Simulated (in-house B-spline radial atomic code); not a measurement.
**The berkelium ion Bk²⁺: [He] 2s2 (2p1/2)2 (2p3/2)3 3s2 3p6 3d10 4s2 4p6 4d10 4f14 5s2 5p6 5d10 5f9 6s2 6p6 7s1 (with a hole in an inner shell)**

Computed with an all-electron radial atomic-structure program (B-spline basis): Dirac-Hartree-Fock, average of the jj configuration, Fermi nucleus of rms radius 5.81532 fm.

Effective charges: Z_r = [3n² - l(l+1)]/(2<r>) from the radius, Z_e = n√(-2ε) from the energy, and Slater's rules. Values are occupation-weighted means over j. An effective charge above Z reflects the relativistic contraction of the inner shells.

| shell | electrons | ε (eV) | <r> (bohr) | Z_r | Z_e | Slater |
| --- | --- | --- | --- | --- | --- | --- |
| 1s | 2 | -133030 | 0.0126 | 119.07 | 98.88 | 96.70 |
| 2s | 2 | -25763 | 0.05186 | 115.70 | 87.03 | 93.20 |
| 2p | 5 | -21920 | 0.04828 | 103.56 | 80.28 | 93.20 |
| 3s | 2 | -6766.6 | 0.1348 | 100.16 | 66.90 | 86.60 |
| 3p | 6 | -5572.5 | 0.1389 | 90.01 | 60.71 | 86.60 |
| 3d | 10 | -4418.2 | 0.1282 | 81.93 | 54.06 | 76.85 |
| 4s | 2 | -1849.9 | 0.2908 | 82.52 | 46.64 | 70.25 |
| 4p | 6 | -1446.7 | 0.3119 | 73.74 | 41.25 | 70.25 |
| 4d | 10 | -1007 | 0.3241 | 64.80 | 34.41 | 58.85 |
| 4f | 14 | -578.33 | 0.315 | 57.14 | 26.08 | 47.45 |
| 5s | 2 | -453.26 | 0.5983 | 62.68 | 28.86 | 40.35 |
| 5p | 6 | -320.23 | 0.6676 | 54.67 | 24.26 | 40.35 |
| 5d | 10 | -166.92 | 0.777 | 44.40 | 17.51 | 26.85 |
| 6s | 2 | -86.023 | 1.322 | 40.85 | 15.09 | 12.60 |
| 6p | 6 | -50.374 | 1.608 | 32.96 | 11.54 | 12.60 |
| 5f | 9 | -32.194 | 1.109 | 28.39 | 7.69 | 17.20 |
| 7s | 1 | -19.203 | 3.35 | 21.94 | 8.32 | 4.20 |

The least bound orbital is 7s1/2 at -19.2 eV, and it is also the most diffuse (<r> = 3.35 bohr). The part-filled 2p shell lies below the filled 6p shell in orbital energy.

For the 1s electron the small component carries 14.4 % of the norm, the zero-frequency Breit interaction raises the level by 605.4 eV, self-energy by 436.1 eV, and vacuum polarisation lowers it by 117.9 eV.

Cost: the calculation behind this took 1.9 s of wall time on one thread (processor not recorded).
